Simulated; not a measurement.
Cm3+, configuration [Rn] 5f6 7p1 (not the ground configuration). Calculated with a radial shooting solver on a logarithmic mesh with Libxc functionals: Dirac Kohn-Sham, Wu-Cohen GGA, spin-unpolarised, spherical densities, point nucleus; open shells fill j = l - 1/2 first.

Radial electron density D(r) = 4 pi r^2 rho(r):

r (bohr)  D(r) (e/bohr)
0.002531          82.56
0.00297           95.27
0.003458          107.7
0.004057          120.6
0.004761          132.5
0.005543          142.0
0.006505          149.1
0.007634          152.6
0.008887          152.2
0.01043           148.2
0.01224           142.0
0.01425           136.1
0.01672           133.0
0.01962           135.8
0.02284           145.0
0.0268            160.3
0.03145           176.4
0.03662           186.5
0.04297           186.2
0.05043           174.8
0.05871           160.3
0.06889           152.3
0.08085           159.1
0.09487           175.3
0.1104            184.3
0.1296            173.0
0.1521            144.4
0.1771            121.0
0.2078            118.0
0.2439            130.7
0.2839            134.5
0.3331            115.1
0.3909            82.10
0.4551            57.61
0.5341            47.23
0.6268            44.46
0.7296            39.63
0.8562            31.02
1.005             22.78
1.17              17.26
1.373             12.98
1.611             9.019
1.875             5.569
2.201             2.873
2.583             1.375
3.031            0.7377
3.528            0.4741
4.14             0.2801
4.859            0.1299
5.656           0.04671
6.638           0.01079
7.79           0.001565
9.068         0.0001538

D(r) has 4 maxima, at r = 0.00807, 0.0397, 0.111, 0.273 bohr, and minima at 0.0170, 0.0694, 0.195 bohr, inside which lie 2.10, 10.82, 30.16 electrons.

The run behind this took 0.34 s of wall time on one thread of Arm Neoverse N1. The host was shared with other jobs, which can slow a run.
